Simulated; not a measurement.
Reaction: BNH2 (iminoborane, SMILES B=N) + H+ → BNH3+ (SMILES B=[NH2+])
Each species at its own B3LYP-D3(BJ)/def2-TZVP minimum.

Total energies in hartree. Open shells are spin-unrestricted; no spin-orbit coupling. Cores are frozen in correlated methods. No relativity.

```csv
species,HF/cc-pVTZ,CCSD(T)/cc-pVTZ,HF/cc-pVQZ,CCSD(T)/cc-pVQZ,CCSDT(Q)/cc-pVTZ
"1: BNH2 (iminoborane, SMILES N=B)",-80.32613,-80.65587,-80.33254,-80.68038,-80.65703
2: BNH3+ (SMILES B=[NH2+]),-80.64781,-80.95966,-80.65345,-80.98260,-80.96054
```

### Question
Work out the proton affinity (enthalpy at 298 K, B3LYP-D3(BJ) rigid-rotor harmonic-oscillator terms), positive where energy is released in kcal/mol: take Hartree-Fock from cc-pVQZ, extrapolate the CCSD(T) correlation energy as X^-3 (X = 3, 4), and add CCSDT(Q) - CCSD(T) in cc-pVTZ. The further terms named in the bracket sum to -0.00879 hartree. 1 hartree = 627.51 kcal/mol.

### Answer

Species 1: correlation (64·(-0.34784) - 27·(-0.32974))/37 = -0.36105; step -0.00116; E1 = -80.33254 + (-0.36105) + (-0.00116) = -80.69475
H+ has no electrons: E = 0
Species 2: correlation (64·(-0.32915) - 27·(-0.31185))/37 = -0.34177; step -0.00088; E2 = -80.65345 + (-0.34177) + (-0.00088) = -80.99610
+1·E1 -1·E2 -0.00879 = 0.29256 hartree = 183.6 kcal/mol.
